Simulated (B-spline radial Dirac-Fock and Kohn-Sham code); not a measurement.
Method: multi-electron Dirac-Fock with separately optimised hole states, Breit and Lamb-shift corrections added in first order. Computed with an atomic code on a B-spline grid. Free atoms and ions in their tabulated ground configurations, energies from the vacuum level.

Q: Order these levels by binding energy, lowest first.
A. Dy⁷⁺ 4p3/2
B. Hs²⁺ 5d3/2
C. Cs⁷⁺ 4p1/2
D. U⁴⁺ 4f5/2
E. Ir⁴⁺ 4p3/2
F. Sr⁷⁺ 3s

A: B (273.1 eV), C (282.4 eV), A (411.7 eV), D (438.7 eV), F (480.2 eV), E (561.2 eV).
